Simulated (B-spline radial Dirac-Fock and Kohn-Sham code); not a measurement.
## Scattering functions of Sg¹⁰⁰⁺

System: seaborgium as Sg¹⁰⁰⁺, [He] 2s2 2p2 (predicted ground configuration).

The run's input, task.json:

```json
{"items": [{
  "Z": 106,
  "q": 100,
  "cfg": [[1, 0, 2], [2, 0, 2], [2, 1, 2]],
  "A": 269,
  "rrms": 5.9666,
  "do": ["scatter"],
  "s": [0.0, 0.05, 0.1, 0.15, 0.2, 0.25, 0.3, 0.35, 0.4, 0.45, 0.5, 0.6, 0.7, 0.8, 0.9, 1.0, 1.1, 1.2, 1.4, 1.6, 1.8, 2.0, 2.5, 3.0, 3.5, 4.0, 5.0, 6.0],
  "pz": [0, 0.1, 0.2, 0.3, 0.4, 0.5, 0.6, 0.8, 1.0, 1.2, 1.4, 1.6, 1.8, 2.0, 2.5, 3.0, 4.0, 5.0, 7.0, 10.0, 15.0, 20.0, 30.0, 40.0, 60.0, 100.0],
  "hv_scatter": [1000, 2000, 8047.8, 17479.3, 20000, 50000, 200000, 1000000]
}]}
```

Command: `python xray_run.py task.json out`

Method: Dirac-Fock densities. Computed with a radial finite-basis atomic code. f₀ is the Fourier transform of the spherical electron density, S the Waller-Hartree incoherent function, and s = sin θ/λ. The electron scattering factor follows from the Mott-Bethe formula f_e = 0.023934 Å⁻¹·(Z − f₀)/s².

```
s (Å⁻¹)     f₀      S  f_e (Å)
      0  6.000  0.000        –
   0.05  6.000  0.000  957.362
    0.1  5.999  0.001  239.342
   0.15  5.998  0.002  106.375
    0.2  5.997  0.004   59.837
   0.25  5.996  0.006   38.296
    0.3  5.994  0.009   26.595
   0.35  5.992  0.013   19.540
    0.4  5.989  0.016   14.960
   0.45  5.986  0.021   11.821
    0.5  5.983  0.026    9.575
    0.6  5.975  0.037    6.650
    0.7  5.966  0.050    4.886
    0.8  5.956  0.065    3.741
    0.9  5.945  0.083    2.956
      1  5.932  0.102    2.395
    1.1  5.917  0.123    1.980
    1.2  5.902  0.145    1.664
    1.4  5.867  0.197    1.223
    1.6  5.827  0.255    0.937
    1.8  5.783  0.319    0.740
      2  5.734  0.390    0.600
    2.5  5.593  0.591    0.385
      3  5.428  0.821    0.267
    3.5  5.243  1.071    0.197
      4  5.043  1.334    0.151
      5  4.614  1.872    0.097
      6  4.171  2.385    0.068
```

f₀ starts at the number of electrons, 6. The sum of ⟨r²⟩ over the electrons is 0.009367 bohr². For an ion f_e diverges as s goes to zero, because of the net charge.
